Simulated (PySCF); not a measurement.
**Polarisability and C₆ of Db⁷⁷⁺ (dubnium, charge +77)**

[Ar] 3d10, closed-shell 1S. Computed with PySCF 2.14 in an even-tempered Gaussian basis (16 s from 27 bohr⁻², ratio 2.5; 13 p from 36 bohr⁻², ratio 2.5; 7 d from 36 bohr⁻², ratio 2.5; 4 f from 140 bohr⁻², ratio 2.7; 3 g from 210 bohr⁻², ratio 2.7), with scalar relativity by spin-free X2C-1e. Coupled (time-dependent) response in atomic units; α is the mean over directions.

```json
{"method": "UHF", "mean α (bohr³)": "0.0002488", "C₆ (like pair)": "1.321e-05", "S(−4)": "3.554e-09"}
{"method": "PBE0", "mean α (bohr³)": "0.0002497", "C₆ (like pair)": "1.327e-05", "S(−4)": "3.593e-09"}
```

S(−4) is the Cauchy moment in α(ω) = α(0) + S(−4) ω² + …

α(iu) at UHF:

```
u (hartree)  α(iu) (bohr³)
          0      0.0002488
       30.0      0.0002457
       60.0      0.0002368
        120      0.0002080
        180      0.0001746
        240      0.0001437
        300      0.0001178
        450      7.360e-05
        600      4.889e-05
        900      2.546e-05
       1500      1.036e-05
```

A single London oscillator, α(iu) = α/(1 + u²/ω²), gives C₆ = (3/4) ω α². Matching the computed C₆ needs ω = 4 × 1.321e-05 / (3 × 0.0002488²) = 285 hartree.

For an ion, C₆ is the dispersion term alone; charge-induced terms of lower order in 1/R come first.

Spin-orbit coupling, which splits the p, d and f shells strongly at this Z, is absent.
